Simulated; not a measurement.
Species: Bk XXXIII. Configuration: [Kr] 4d10 4f14 5s2 5p3.

All-electron calculation, non-relativistic Kohn-Sham, TPSS, spin-polarised, spherical densities, point nucleus; open shells are filled with parallel spins first (spin-orbit coupling, left out, can overturn this in heavy ions); meta-GGA in the generalised Kohn-Sham scheme; relativity is left out, which matters for an element this heavy. Program: a radial shooting solver on a logarithmic mesh with Libxc functionals.

Energy parts (eV):
part                       energy
total                  -779598.00
kinetic                 779487.92
electron-nucleus      -1785705.59
Hartree                 238488.63
exchange-correlation    -11868.95

Orbitals (lengths in bohr, moments of r in powers of bohr; r(max) is where P^2 peaks):
orbital  occ.  eigenvalue (eV)      <r^2>   r(max)       <r^4>  <1/r>
1s up       1        -113151.3  0.0003242  0.01035   2.645e-07  96.46
1s down     1        -113150.2  0.0003242  0.01035   2.645e-07  96.46
2s up       1        -20618.64   0.004956  0.05588  0.00004099  22.93
2s down     1        -20618.25   0.004956  0.05588  0.00004098  22.93
2p up       3        -20012.29   0.003635  0.04323  0.00002533  22.97
2p down     3        -20011.48   0.003635  0.04323  0.00002533  22.97
3s up       1        -5973.774    0.02953   0.1504    0.001288  9.090
3s down     1        -5973.239    0.02953   0.1504    0.001288  9.089
3p up       3        -5675.045    0.02686   0.1407    0.001111  9.055
3p down     3        -5674.299    0.02686   0.1407    0.001110  9.054
3d up       5        -5120.000    0.02020   0.1095   0.0006992  9.010
3d down     5        -5119.235    0.02020   0.1095   0.0006991  9.010
4s up       1        -2205.410     0.1278   0.3241     0.02291  4.204
4s down     1        -2204.310     0.1276   0.3242     0.02282  4.204
4p up       3        -2064.080     0.1271   0.3201     0.02310  4.133
4p down     3        -2062.819     0.1269   0.3202     0.02300  4.134
4d up       5        -1801.163     0.1233   0.3062     0.02277  3.999
4d down     5        -1799.767     0.1230   0.3063     0.02263  4.002
4f up       7        -1436.948     0.1092   0.2556     0.01993  3.801
4f down     7        -1435.521     0.1088   0.2556     0.01973  3.805
5s up       1        -1095.149     0.4387   0.6261      0.2578  2.202
5s down     1        -1085.176     0.4386   0.6249      0.2583  2.206
5p up       3        -1032.293     0.4549   0.6353      0.2793  2.146
5p down     0        -1022.490     0.4552   0.6343      0.2804  2.149
5d up       0        -918.4071     0.4872   0.6522      0.3261  2.038
5d down     0        -909.1215     0.4884   0.6515      0.3287  2.038
6s up       0        -658.3827      1.147    1.059       1.726  1.365
6s down     0        -655.0977      1.150    1.060       1.735  1.364

The highest occupied level is 5p up at -1032.3 eV. Summed over all electrons, <r^2> = 6.471 bohr^2, which gives a Langevin (diamagnetic) susceptibility term of -5.13 x 10^-6 cm^3/mol. Spin moment in Bohr magnetons: 3. The density falls to 0.001 e/bohr^3 at r = 1.40 bohr. For comparison, the ionisation energy in NIST's Atomic Spectra Database is 1080 eV (theoretical). In exact Kohn-Sham theory the highest level is minus the ionisation energy, but local and semilocal functionals leave it too shallow, through self-interaction and a potential that decays too fast; potentials with the right tail come closer.

Run time: the run behind this took 0.26 s on one thread (processor not recorded).
